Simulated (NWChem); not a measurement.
```
               SMILES   formula  geometry optimised at
-  ------------------  --------  ---------------------
A             Br[Te]C   CH3BrTe          PBE0/def2-SVP
B       [Br][Cd][CH3]   CH3BrCd          PBE0/def2-SVP
C  [NH2][Zn][O][SiH3]  ZnSiNH5O          PBE0/def2-SVP
D  [SiH3][O][Be][NH2]  BeSiNH5O          PBE0/def2-SVP
```

### Question
Rank by static isotropic polarisability, lowest first, as NWChem gives it at CAM-B3LYP/def2-SVPD; def2 core potentials past Kr. Flexible species stand in one conformer each, which need not be the lowest.

### Answer
D (53.3 bohr³), C (61.5 bohr³), B (67.7 bohr³), A (77.3 bohr³)
